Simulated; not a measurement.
Reactions of `[SiH3]CC[SiH3]`.

Computed with an electronic-structure code on PBE0-D4/def2-TZVP structures; ΔE is electronic, products minus reactants. CCSD(T)/CBS adds triple-zeta CCSD(T) − MP2 to the extrapolated MP2 energy (def2 sets, frozen cores). This one scheme is used for every species. DFT in def2-TZVPP. def2 core potentials past Kr. For Ge, In, Se, Sn outer-core shells are correlated without core-valence functions, which leaves a few kJ/mol of doubt a bond. Scalar relativity is left out up to krypton. Each species was taken in one conformer, which may not be the lowest.

```
                                                                        reaction  ωB97M-V (eV)  CCSD(T)/CBS(def2) (eV)
                     `[SiH3]CC[SiH3]` + `BCC(B)O` → `BCC(O)[SiH3]` + `BCC[SiH3]`          0.10                    0.09
                     `[SiH3]CC[SiH3]` + `BOB(F)S` → `FB(S)O[SiH3]` + `BCC[SiH3]`          0.24                    0.21
                   `[SiH3]CC[SiH3]` + `B[SiH2]O` → `B[SiH2]OC[SiH3]` + `C[SiH3]`          0.49                    0.54
                           `[SiH3]CC[SiH3]` + GeH₄ → `[SiH3]C[CH2][GeH3]` + SiH₄          0.12                    0.07
                                `[SiH3]CC[SiH3]` + H₂Se → `[SiH3]CC[SeH]` + SiH₄          0.37                    0.33
            `[SiH3]CC[SiH3]` + `[OH][Ge][OH]` → `[OH][Ge][O][SiH3]` + `CC[SiH3]`         -1.17                   -1.19
                `[SiH3]CC[SiH3]` + `[OH][SnH3]` → `[SiH3]C[O][SnH3]` + `C[SiH3]`          0.52                    0.54
                       `[SiH3]CC[SiH3]` + `NC(O)O` → `NC(O)O[SiH3]` + `CC[SiH3]`         -0.94                   -0.94
                                        `[SiH3]CC[SiH3]` → `CC[SiH3]` + `[SiH2]`          2.31                    2.36
`[SiH3]CC[SiH3]` + `C[O][In]([OH])[OH]` → `C[O][In]([OH])[O][SiH3]` + `CC[SiH3]`         -1.12                   -1.15
```

Largest T1 diagnostic: 0.017, for `C[O][In]([OH])[OH]`.

Wall times of runs on species here (3 to 14 atoms): PBE0-D4/def2-TZVPP single point (24 runs), 0.25 to 12 s each on 2 to 4 threads, plus one NVIDIA H100 GPU for one of the runs; CCSD(T)/def2-TZVPP single point (24 runs), 0.35 s to 14 min each on 2 to 4 threads, plus one NVIDIA H100 GPU for 3 of the runs. They ran on various AMD EPYC and Arm Neoverse processors (where recorded). Some hosts and some GPUs were shared with other jobs. The program was a development build.
